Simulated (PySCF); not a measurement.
# 2-furaldehyde (C1=CC=C(C=O)O1, C5H4O2)

Molfile (atoms numbered from 1):
```
C5H4O2
     RDKit          3D

 11 11  0  0  0  0  0  0  0  0999 V2000
   -2.9610    1.0529    0.3111 O   0  0  0  0  0  0  0  0  0  0  0  0
   -2.2954    0.0673    0.1024 C   0  0  0  0  0  0  0  0  0  0  0  0
   -0.8412    0.0754    0.0187 C   0  0  0  0  0  0  0  0  0  0  0  0
    0.0857    1.0818    0.1365 C   0  0  0  0  0  0  0  0  0  0  0  0
    1.3548    0.4712   -0.0410 C   0  0  0  0  0  0  0  0  0  0  0  0
    1.1012   -0.8585   -0.2530 C   0  0  0  0  0  0  0  0  0  0  0  0
   -0.2132   -1.1040   -0.2187 O   0  0  0  0  0  0  0  0  0  0  0  0
   -2.7517   -0.9439   -0.0447 H   0  0  0  0  0  0  0  0  0  0  0  0
   -0.1442    2.1274    0.3279 H   0  0  0  0  0  0  0  0  0  0  0  0
    2.3326    0.9470   -0.0166 H   0  0  0  0  0  0  0  0  0  0  0  0
    1.7474   -1.7139   -0.4360 H   0  0  0  0  0  0  0  0  0  0  0  0
  1  2  2  0
  2  3  1  0
  3  4  2  0
  4  5  1  0
  5  6  2  0
  6  7  1  0
  7  3  1  0
  2  8  1  0
  4  9  1  0
  5 10  1  0
  6 11  1  0
M  END
```

The calculation used quadratic response CAM-B3LYP/def2-TZVPD first hyperpolarisability, Taylor convention, gas phase in PySCF 2.14.0. Geometry: PBE0-D3(BJ)/def2-SVP.

(1) Give the tensor of the second harmonic β(−2ω;ω,ω) at 1907 nm in the axes of these coordinates.

Answers

(1) In au, Taylor convention; rows are the first index (the induced dipole):
|  | xx | yy | zz | xy | xz | yz |
| --- | --- | --- | --- | --- | --- | --- |
| x | +447.3 | -28.7 | -43.8 | -31.5 | -36.8 | +4.8 |
| y | -33.0 | +53.4 | -1.6 | -26.7 | +5.1 | +11.7 |
| z | -37.1 | +11.9 | +6.7 | +5.0 | -43.2 | -1.7 |

Norm of βᵢ = ⅓ Σⱼ (βᵢⱼⱼ + βⱼᵢⱼ + βⱼⱼᵢ): 377.5 au, hyper-Rayleigh value 177.9 au.

Time and hardware: the PySCF run behind this (11 atoms in its input) needed 70 s of wall time on one thread of Arm Neoverse V2, with a peak memory of 1.1 GiB. The host was shared with other jobs, which can slow a run.
